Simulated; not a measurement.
Values are calculated unless marked as measured or tabulated.
Dispersion coefficients C6 (hartree bohr^6) between ground-configuration atoms and ions, from the Casimir-Polder integral (3/pi) of alpha_A(iw) alpha_B(iw). Level of theory: scalar-relativistic Kohn-Sham, LDA (Slater exchange, Perdew-Wang correlation), spin-polarised, spherical densities, finite nucleus; open shells are filled with parallel spins first (spin-orbit coupling, left out, can overturn this in heavy ions); Fermi nuclear charge, rms radius of each element as measured or else 0.836 A^(1/3) + 0.57 fm (a radial shooting solver on a logarithmic mesh with Libxc functionals). Response by self-consistent Sternheimer equations with the Hartree and adiabatic LDA kernel, the relativistic mass of each level held fixed and spin-orbit coupling left out. For heavy and open-shell atoms this level of theory can miss by tens of per cent.

\begin{tabular}{lrrrrrrrrr}
C6 & Hg+ & Th & Gd & Zr & N & Ca2+ & Cs & Ba & Pr3+ \\ \hline
Hg+ & 138.5 &  &  &  &  &  &  &  &  \\
Th & 521.4 & 2565 &  &  &  &  &  &  &  \\
Gd & 453.7 & 2319 & 2109 &  &  &  &  &  &  \\
Zr & 392.4 & 1968 & 1783 & 1512 &  &  &  &  &  \\
N & 61.95 & 237.3 & 206.4 & 178.9 & 28.01 &  &  &  &  \\
Ca2+ & 37.54 & 120.8 & 103.0 & 89.69 & 16.50 & 11.09 &  &  &  \\
Cs & 601.8 & 3501 & 3263 & 2709 & 272.6 & 129.4 & 5802 &  &  \\
Ba & 601.1 & 3291 & 3028 & 2541 & 273.3 & 131.7 & 4948 & 4453 &  \\
Pr3+ & 75.94 & 251.7 & 215.4 & 187.3 & 33.47 & 22.09 & 273.5 & 277.4 & 44.13 \\
\end{tabular}

Static polarisabilities (bohr^3): Hg+ ([Xe] 4f14 5d10 6s1) 18.25, Th ([Rn] 6d2 7s2) 142.9, Gd ([Xe] 4f7 5d1 6s2) 140.0, Zr ([Kr] 4d2 5s2) 111.4, N ([He] 2s2 2p3) 8.191, Ca2+ ([Ar]) 3.344, Cs ([Xe] 6s1) 355.1, Ba ([Xe] 6s2) 238.6, Pr3+ ([Xe] 4f2) 7.319. The combination rule 2 Ca Cb / ((alpha_b/alpha_a) Ca + (alpha_a/alpha_b) Cb) gives 90.89 for Gd-Ca2+, against 103.0 from the integral.

Run times: 9 timed runs behind this took 0.18 to 2.1 s of wall time each (median 1.2 s), on one thread (processor not recorded).
